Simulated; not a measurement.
Ideal-gas functions of CH₂ClNOSi (`O[Si]1(Cl)C=N1`) at 500 K and 1 bar, from a frequency run at PBE0-D4/def2-TZVP.

Molar mass 107.57 g/mol, point group C1 (symmetry number 1), electronic degeneracy 1, moments of inertia 95.343, 181.694, 251.678 u Å². Harmonic wavenumbers (cm⁻¹, unscaled): 212, 222, 261, 276, 324, 529, 740, 795, 836, 901, 1012, 1220, 1514, 3094, 3904.

Use S(trans) = R[1.5 ln M + 2.5 ln T − 1.1517]; rotational temperatures θ = 24.2544 K / I; S(rot) = R[ln(√π/σ · √(T³/θAθBθC)) + 1.5]; for each mode x = 1.438777 ν̃/T, S = R[x/(eˣ − 1) − ln(1 − e⁻ˣ)] and H = RT x/(eˣ − 1); 1 cm⁻¹ = 0.0119627 kJ/mol; R = 8.31446 J/(mol·K).

Question: By hand: the entropy, in J/(mol·K).

Answer: Translation 177.9. Rotation: θ = 0.2544, 0.1335, 0.0964 K, giving 118.5. Vibration, mode by mode: 12.55, 12.18, 10.89, 10.45, 9.19, 5.58, 3.44, 3.04, 2.77, 2.39, 1.86, 1.15, 0.58, 0.01, 0.00, in all 76.1. Electronic 0.0. Sum 372.5 J/(mol·K).

Question: By hand: H − E and G − E in kJ/mol, counted from the electronic energy.

Answer: Zero-point energy ½ × 15840 × 0.0119627 = 94.7; thermal vibration 21.3; translation, rotation and pV give 4 RT = 16.6. H − E = 132.6 kJ/mol, and G − E = 132.6 − 500 × 372.5/1000 = -53.7 kJ/mol.

Vibration gives 20 % of the entropy. The sum counts one conformer and one mirror image; others add a mixing term.

Wall times of runs on this molecule (7 atoms): PBE0-D4/def2-TZVP relaxation, 33 s; PBE0-D4/def2-TZVP vibrational analysis, 97 s. They ran on 2 threads of Intel Xeon Platinum 8488C. The hosts were shared with other jobs. The program was a development build.
